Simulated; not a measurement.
Reaction (redistribution): `C=C[SiH2][SiH3]` + `BC(=C)[NH][GeH3]` → `BC(=C)[SiH2][SiH3]` + `C=C[NH][GeH3]`

Isolated molecules relaxed with PBE0-D4/def2-TZVP; ΔE leaves out vibrations. CBS: MP2 limit from def2 TZ/QZ plus the TZ coupled-cluster correction, frozen cores. For Ge outer-core shells are correlated without core-valence functions, which leaves a few kJ/mol of doubt a bond. Scalar relativity is left out up to krypton. One conformer a species, not always the lowest.

| species | CCSD(T)/CBS(def2) energy (Eh) |
| --- | --- |
| `C=C[SiH2][SiH3]` | -659.04133 |
| `BC(=C)[NH][GeH3]` | -2236.48477 |
| `BC(=C)[SiH2][SiH3]` | -684.42207 |
| `C=C[NH][GeH3]` | -2211.10289 |

**Question.** Work out ΔE.

**Answer.** ΔE = (-684.42207) + (-2211.10289) − (-659.04133) − (-2236.48477) = 0.00114 Eh = +3.0 kJ/mol.

Largest T1 diagnostic among the species: 0.013.

In def2-TZVPP, CCSD(T) changes the Hartree–Fock value by +9.5 kJ/mol (the triples alone add +1.7 kJ/mol) and MP2 changes it by +7.2 kJ/mol.

Wall times of runs on species here: PBE0-D4/def2-TZVP vibrational analysis (2 runs), 1.8 to 2.2 min each. They ran on 4 threads of Arm Neoverse V1 (where recorded). Some shared hosts; development build.
